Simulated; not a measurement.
Reactions of C3H9BO2Te, SMILES `CC(C)[Te]B(O)O`.

Computed with an electronic-structure code on PBE0-D4/def2-TZVP structures; ΔE is electronic, products minus reactants. CCSD(T)/CBS is the MP2 limit (def2-TZVPP, def2-QZVPP) plus CCSD(T) − MP2 in def2-TZVPP, frozen cores. This one scheme is used for every species. Functionals use def2-TZVPP. Elements past krypton have def2 core potentials. For Cd, Se, Te outer-core shells are correlated without core-valence functions, which leaves a few kJ/mol of doubt a bond. Scalar relativity is left out up to krypton. Each species was taken in one conformer, which may not be the lowest.

| reaction | MP2/CBS(def2) (eV) | r2SCAN-D4 (eV) | HF/CBS(def2) (eV) | ωB97X-V (eV) |
| --- | --- | --- | --- | --- |
| `CC(C)[Te]B(O)O` + `NC[SiH2]N` → `CN[SiH2]CN` + `CC[Te]B(O)O` | 0.60 | 0.51 | 0.43 | 0.46 |
| `CC(C)[Te]B(O)O` + trifluoromethane → `OB(O)[Te]C(F)(F)F` + propane | 0.41 | 0.14 | 0.27 | 0.16 |
| `CC(C)[Te]B(O)O` + `[SH][Cd][Cl]` → `C[S][Cd][Cl]` + `CC[Te]B(O)O` | 0.36 | 0.30 | 0.31 | 0.31 |
| `CC(C)[Te]B(O)O` + ethane → `CC[Te]B(O)O` + propane | 0.12 | 0.07 | 0.00 | 0.05 |
| `CC(C)[Te]B(O)O` + `C[SiH2]O` → `C[SiH2]OB(O)O` + `CC(C)[TeH]` | -0.81 | -0.94 | -1.27 | -0.97 |
| `CC(C)[Te]B(O)O` + H₂ → `OB(O)[TeH]` + propane | -0.23 | -0.48 | -0.88 | -0.52 |
| `CC(C)[Te]B(O)O` + `FC(F)(F)[SeH]` → `OB(O)[Se]C(F)(F)F` + `CC(C)[TeH]` | -0.11 | -0.19 | -0.22 | -0.20 |
| `CC(C)[Te]B(O)O` + ethanol → `CCOB(O)O` + `CC(C)[TeH]` | -0.78 | -0.90 | -1.20 | -0.93 |
| `CC(C)[Te]B(O)O` + `ClB[SeH]` → `C[Se]BCl` + `CC[Te]B(O)O` | 0.10 | 0.06 | 0.06 | 0.07 |
| `CC(C)[Te]B(O)O` + NH₃ → `NB(O)O` + `CC(C)[TeH]` | -0.37 | -0.49 | -0.77 | -0.52 |

Task: Give the CCSD(T)/CBS values in the same order. (Best estimate.)

Result: Computed: 0.54, 0.31, 0.35, 0.08, -0.91, -0.37, -0.16, -0.87, 0.09, -0.45 eV.

Largest T1 diagnostic: 0.013, for `OB(O)[Te]C(F)(F)F`.

Wall times of runs on species here (2 to 16 atoms): PBE0-D4/def2-TZVPP single point (23 runs), 0.05 to 6.5 s each on 2 to 4 threads, plus one NVIDIA H100 GPU for 6 of the runs; PBE0-D4/def2-TZVP vibrational analysis (16 runs), 0.15 s to 3.4 min each on 2 to 4 threads, plus one NVIDIA H100 GPU for one of the runs. They ran on various AMD EPYC and Arm Neoverse processors (where recorded). Some hosts and some GPUs were shared with other jobs. The program was a development build.
